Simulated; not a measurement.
Two isomers of C2H4ClFSi: A = `F[Si@H]1C[C@@H]1Cl`, B = `F/C(Cl)=C\[SiH3]`.

Program: an electronic-structure code. Geometries: PBE0-D4/def2-TZVP. ΔE: electronic, gas phase. CBS: MP2 limit from def2 TZ/QZ plus the TZ coupled-cluster correction, frozen cores. Functionals use def2-TZVPP. B3LYP here is the variant with VWN-RPA as its local correlation; programs differ in this.

A:

```xyz
9

F     1.391    1.392   -1.419
Si    0.105    0.581   -0.948
C     0.273   -0.940    0.048
C    -0.205    0.319    0.838
Cl   -1.821    0.262    1.533
H    -0.996    0.767   -1.904
H     1.226   -1.350    0.371
H    -0.484   -1.708   -0.090
H     0.511    0.676    1.571
```

B:

Z-matrix (Å, degrees):
```
Si
C 1 1.863
H 1 1.485 2 110.9
H 1 1.485 2 110.9 3 120.9
H 1 1.484 2 107.7 3 -119.5
C 2 1.321 1 122.6 3 -62.2
H 2 1.083 1 120.9 3 117.8
Cl 6 1.709 2 126.5 1 -179.9
F 6 1.327 2 122.4 1 0.1
```

(1) Which isomer does CCSD(T)/CBS put lower? Give the gap. (Estimate.)

(2) Give E(B) − E(A) in kcal/mol with MP2/def2-TZVPP, PBE-D4, CCSD/def2-TZVPP, CCSD(T)/def2-TZVPP, PBE0-D4, ωB97M-V, B3LYP-D4. (An estimate is asked.)

Largest T1 diagnostic: 0.012.

## Answers

(1) Computed: A, by 35.7 kcal/mol.

(2) The calculation gave: MP2/def2-TZVPP 37.1, PBE-D4 31.8, CCSD/def2-TZVPP 34.2, CCSD(T)/def2-TZVPP 33.5, PBE0-D4 34.5, ωB97M-V 34.6, B3LYP-D4 31.3. None reverses the order clearly.

From PBE to PBE0 (25 % exact exchange), in def2-TZVPP and without D4, E(B) − E(A) moves by +2.7 kcal/mol. In def2-TZVPP, CCSD(T) changes the Hartree–Fock value by +2.5 kcal/mol (the triples alone add −0.7 kcal/mol) and MP2 changes it by +6.2 kcal/mol.

Wall-clock times of runs on species here (9 atoms): PBE-D4/def2-TZVPP single point (2 runs), 1.7 to 1.8 s each; B3LYP-D4/def2-TZVPP single point (2 runs), 2.8 to 3.2 s each; wB97M-V/def2-TZVPP single point (2 runs), 5.5 to 8 s each; CCSD(T)/def2-TZVPP single point (2 runs), 35 to 78 s each. They ran on 4 threads of Arm Neoverse V2 or Intel Xeon 6975P-C. The hosts were shared with other jobs. The program was a development build.
